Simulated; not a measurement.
Reactions of C3H8AlN (`NC=C[CH2][AlH2]`).

Calculated with an electronic-structure code (gas phase, PBE0-D4/def2-TZVP geometries, no zero-point term in ΔE). CCSD(T)/CBS is the MP2 limit (def2-TZVPP, def2-QZVPP) plus CCSD(T) − MP2 in def2-TZVPP, frozen cores. This one scheme is used for every species. Double bonds are as drawn, so ΔE can hold a change between cis and trans. def2 core potentials past Kr. For Sn outer-core shells are correlated without core-valence functions, which leaves a few kJ/mol of doubt a bond. One conformer a species, not always the lowest. Close contacts that the SMILES don't draw, and that count in the energies: H···Al 2.01 Å in `[AlH2][S][AlH][SiH3]`; H···Al 1.86 Å in `N[SiH2]B[CH2][AlH2]`.

Q: Order these by ΔE at CCSD(T)/CBS, lowest first. (Best estimate.)
A. `N/C=C/[CH2][AlH2]` + `CB[SiH2]N` → `N[SiH2]B[CH2][AlH2]` + `C/C=C/N`
B. `N/C=C/[CH2][AlH2]` + `[CH3][SnH2][CH3]` → `[CH3][SnH]([CH3])[AlH2]` + `C/C=C/N`
C. `N/C=C/[CH2][AlH2]` + `N[SiH2][SiH3]` → `[AlH2][NH][SiH2][SiH3]` + `C/C=C/N`
D. `N/C=C/[CH2][AlH2]` + `[SiH3][AlH][SH]` → `[AlH2][S][AlH][SiH3]` + `C/C=C/N`
E. `N/C=C/[CH2][AlH2]` + `FCS` → `F[CH2][AlH2]` + `N/C=C/CS`
F. `N/C=C/[CH2][AlH2]` + `C=CS` → `C=[C]([AlH2])S` + `C/C=C/N`
G. `N/C=C/[CH2][AlH2]` + H₂S → `N/C=C/CS` + `[AlH3]`

A: D (-119.3 kJ/mol), C (-99.0 kJ/mol), A (-60.5 kJ/mol), B (-27.2 kJ/mol), F (-7.8 kJ/mol), E (+43.7 kJ/mol), G (+64.7 kJ/mol).

Largest T1 diagnostic: 0.013, for `[AlH2][S][AlH][SiH3]`.

Wall-clock times of runs on species here (3 to 14 atoms): PBE0-D4/def2-TZVPP single point (17 runs), 0.25 to 8.5 s each; PBE0-D4/def2-TZVP relaxation (17 runs), 0.6 s to 2.5 min each; MP2/def2-QZVPP single point (13 runs), 7 to 48 s each; PBE0-D4/def2-TZVP vibrational analysis (12 runs), 2.9 s to 4.4 min each. They ran on 2 to 4 threads of various Arm Neoverse and Intel Xeon processors (where recorded). Some hosts were shared, and the program was a development build.
